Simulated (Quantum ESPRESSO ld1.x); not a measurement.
The numbers below are computed, except where a source is named.
V12+, configuration [Ne] 3s1 (the NIST ground configuration). Code: ld1.x of Quantum ESPRESSO 7.5. Model: non-relativistic Kohn-Sham, LDA (Slater exchange, Perdew-Zunger correlation), spin-polarised, spherical densities, point nucleus; open shells are filled with parallel spins first.

Normalised radial functions P(r) = r R(r), r in bohr:

```
   r/bohr * 2s up (the largest magnitude, 1.89, reaches the edge; | marks zero)
 0.004273                             |   *
 0.005979                             |    *
 0.008367                             |     *
  0.01171                             |       *
  0.01651                             |         *
  0.02311                             |           *
  0.03234                             |            *
  0.04525                             |           *
  0.06332                             |        *
  0.08861                             |*
    0.124                   *         |
   0.1735        *                    |
   0.2428  *                          |
   0.3398     *                       |
   0.4793               *             |
   0.6707                        *    |
   0.9385                            *|
    1.313                             *
    1.838                             *
    2.572                             *
```

2s up: eigenvalue -907.13 eV, 1 radial node at r = 0.0910 bohr, <r> = 0.308 bohr, 90 % of the charge inside 0.476 bohr.

Cost: the calculation behind this took 1.2 s of wall time on one thread (processor not recorded).
